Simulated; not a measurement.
Total energies of Si₃C₆F₆, a cluster from the program at PBE0-D4/def2-SVP, gas phase (1 Eh = 27.2114 eV = 2625.5 kJ/mol). The reference geometry is relaxed at r2SCAN-D4/def2-SVP.

```
atom    x (Å)    y (Å)    z (Å)
  F1  -1.9356  -3.0272  -1.3554
 Si2  -1.9185  -1.8369  -0.2831
  F3  -3.2583  -1.9459   0.5887
  C4  -1.7613  -0.2115  -1.0802
  C5  -1.2862   0.8874  -1.3688
 Si6  -0.1335   2.2921  -1.3656
  F7   0.4806   2.5624  -2.8205
  F8  -0.8420   3.6432  -0.8760
  C9   1.1336   1.7296  -0.1908
 C10   1.7148   0.9986   0.6120
Si11   2.0520  -0.4551   1.6487
 F12   3.4384  -1.1568   1.2578
 F13   2.1182  -0.0759   3.2039
 C14   0.6272  -1.5180   1.2720
 C15  -0.4295  -1.8859   0.7573
```

| state | geometry | energy (Eh) |
| --- | --- | --- |
| charge 0 singlet | reference | -1694.31781 |
| charge 1 doublet | reference | -1693.90619 |
| charge 1 doublet | relaxed at r2SCAN-D4/def2-SVP | -1693.92162 |
| charge -1 doublet | reference | -1694.35069 |
| free F atom (doublet) | – | -99.54906 |
| free Si atom (triplet) | – | -289.15194 |
| free C atom (triplet) | – | -37.76066 |

Q: Work out the vertical ionisation energy to the doublet.

A: E(charge 1 doublet) − E(charge 0 singlet) = -1693.90619 − (-1694.31781) = 0.41162 Eh = 11.20 eV. For comparison, −ε of the highest occupied level is 9.39 eV at this level, 1.81 eV less.

Q: Work out the vertical electron affinity, to the doublet.

A: E(charge 0 singlet) − E(charge -1 doublet) = -1694.31781 − (-1694.35069) = 0.03288 Eh = 0.89 eV. The basis lacks diffuse functions, which makes affinities too small.

Q: Give the fundamental gap IE − EA, the Mulliken electronegativity (IE + EA)/2 and the hardness (IE − EA)/2.

A: From the values in Eh: IE − EA = 0.41162 − 0.03288 = 0.37874 Eh = 10.31 eV; (IE + EA)/2 = 6.05 eV; (IE − EA)/2 = 5.15 eV. The HOMO–LUMO gap of the same run is 6.90 eV, 3.41 eV smaller than the fundamental gap.

Q: How much does the charge 1 doublet relax, and what is the adiabatic ionisation energy?

A: Relaxation: -1693.90619 − (-1693.92162) = 0.01543 Eh = 0.42 eV. Adiabatic ionisation energy: 0.39619 Eh = 10.78 eV, without zero-point energy. 

Q: What is the binding energy per atom against free atoms?

A: Atoms: 6 × (-99.54906) + 3 × (-289.15194) + 6 × (-37.76066) = -1691.31414 Eh. Binding: -1691.31414 − (-1694.31781) = 3.00367 Eh = 81.73 eV, or 5.45 eV for each of 15 atoms (no zero-point energy, no counterpoise term).

At PBE0-D4/def2-SVP the highest occupied level of the charge -1 doublet lies above zero (up to 0.75 eV). By energy differences its removal costs 0.89 eV (vertical, to the charge 0 singlet, at PBE0-D4/def2-SVP); self-interaction error and the lack of diffuse functions both raise the level.

Time and hardware: 4 timed runs behind this (PBE0-D4/def2-SVP single point; inputs of 15 atoms) needed 6.5 to 66 s of wall time each, on 4 threads of Arm Neoverse V1. Launch command: `dft run in.yaml --threads 4 --pin off --events-out ev --progress --plain --max-ram 6963MiB`. The hosts were shared, so the times are rough. The program was a development build.
